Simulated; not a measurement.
Values are calculated unless marked as measured or tabulated.
Re36+, 39 electrons, occupied as [Kr] 4d3 (the NIST ground configuration). Code: a radial shooting solver on a logarithmic mesh with Libxc functionals. Model: scalar-relativistic Kohn-Sham, exchange-only LDA, spin-polarised, spherical densities, finite nucleus; open shells are filled with parallel spins first (spin-orbit coupling, left out, can overturn this in heavy ions); Fermi nuclear charge, rms radius 5.3698 fm.

Unscreened Slater integrals over Kohn-Sham orbitals (cm^-1). They are taken over the spin-up orbitals. Empty in this configuration: 4f.

F0(4d,4d): 474510
F2(4d,4d): 242100
F4(4d,4d): 165020
F0(4d,4p): 473630
F2(4d,4p): 242980
G1(4d,4p): 302020
G3(4d,4p): 193670
F0(4d,4s): 481020
G2(4d,4s): 240030
F0(4d,3d): 608920
F2(4d,3d): 178530
F4(4d,3d): 89572
G0(4d,3d): 56786
G2(4d,3d): 72361
G4(4d,3d): 57063
F0(4d,4f): 486550
F2(4d,4f): 243980
F4(4d,4f): 159020
G1(4d,4f): 248390
G3(4d,4f): 172790
G5(4d,4f): 127450
F0(4p,4p): 474060
F2(4p,4p): 247280
F0(4p,4s): 481260
G1(4p,4s): 325360
F0(4p,3d): 601910
F2(4p,3d): 171120
G1(4p,3d): 55366
G3(4p,3d): 55910
F0(4p,4f): 486300
F2(4p,4f): 246850
G2(4p,4f): 194660
G4(4p,4f): 143710
F0(4s,4s): 489120
F0(4s,3d): 614750
G2(4s,3d): 57434
F0(4s,4f): 495360
G3(4s,4f): 173570
F0(3d,3d): 1124500
F2(3d,3d): 574020
F4(3d,3d): 369530
F0(3d,4f): 629820
F2(3d,4f): 210250
F4(3d,4f): 113030
G1(3d,4f): 188190
G3(3d,4f): 111940
G5(3d,4f): 77802
F0(4f,4f): 509930
F2(4f,4f): 275090
F4(4f,4f): 180890
F6(4f,4f): 132820

Derived for the open shells (J is the average intra-shell exchange parameter used in DFT+U). 4d: Racah B = F2/49 - 5 F4/441 = 3070 cm^-1, C = 35 F4/441 = 13100 cm^-1, C/B = 4.27, F4/F2 = 0.682, J = (F2 + F4)/14 = 29080 cm^-1.

Timing: the run behind this took 0.25 s on one thread (processor not recorded).
